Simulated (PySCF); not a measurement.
**Ionisation energy along the 34-electron series**

Calculated with PySCF 2.14 and a two-component X2C-1e Hamiltonian (Gaussian nucleus, no Breit or QED terms), each ion in its own even-tempered basis scaled to its charge; GMP2 freezes [Ne] and drops the highest virtual spinors. Values in eV. NIST values: (m) measured, (s) semi-empirical, (t) theoretical.

```
    ion      configuration  GHF (screened spin-orbit)  GMP2 (screened spin-orbit)           NIST
Lr(69+)  [Ar] 3d10 4s2 4p4                     5154.5                      5155.5  5160 ± 50 (t)
Rf(70+)  [Ar] 3d10 4s2 4p4                     5295.7                      5296.6  5300 ± 60 (t)
Db(71+)  [Ar] 3d10 4s2 4p4                     5435.9                      5436.9  5450 ± 60 (t)
```

Between Z = 103 and Z = 105 the GMP2 (screened spin-orbit) value grows as Z to the power 2.76.
